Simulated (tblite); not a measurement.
What does the GFN2-xTB structure of `C=C/C(C=C(F)F)=C\CC` look like in three dimensions?

```xyz
20
C8H10F2 angstrom
C     -2.142    1.455   -0.434
C     -0.910    0.982   -0.543
C     -0.476   -0.317   -0.009
C     -1.340   -1.479   -0.187
C     -2.249   -1.655   -1.134
F     -2.982   -2.766   -1.244
F     -2.579   -0.826   -2.117
C      0.685   -0.474    0.647
C      1.700    0.586    0.912
C      2.955    0.355    0.065
H     -2.926    0.905    0.059
H     -2.413    2.419   -0.830
H     -0.146    1.576   -1.024
H     -1.199   -2.312    0.486
H      0.952   -1.460    1.006
H      1.979    0.551    1.969
H      1.292    1.575    0.706
H      2.706    0.387   -0.994
H      3.696    1.123    0.270
H      3.391   -0.617    0.284
```

Any rigid rotation of these coordinates is as good. Atoms count from 1 in this order. The 7 C–C bonds span 1.324 Å (C4=C5, drawn double) to 1.531 Å (C9–C10, drawn single), a spread of 0.207 Å. Of the pairs four or more bonds apart, C2···H17 is among the closest relative to their van der Waals radii: 2.60 Å, 90 % of the sum of Bondi's values.

Bonds between heavy atoms (Å): C1=C2 1.324, C2–C3 1.469, C3–C4 1.460, C4=C5 1.324, C5–F6 1.335, C5–F7 1.327, C3=C8 1.342, C8–C9 1.493, C9–C10 1.531.

Computed geometry: GFN2-xTB, gas phase.

Point group: C1 (no symmetry element, even within 0.4 Å). Its GFN2-xTB frequencies are all real (lowest 24 cm⁻¹). The numbers are those of one conformer (C1–C2–C3–C4 43°, C2–C3–C4–C5 25°, C3–C8–C9–C10 -109°).

Hardware: one thread, Arm Neoverse V2 (aarch64), shared host with 32 logical CPUs at a one-minute load of 18. Cost: 0.4 s of wall time. This is the geometry optimisation.
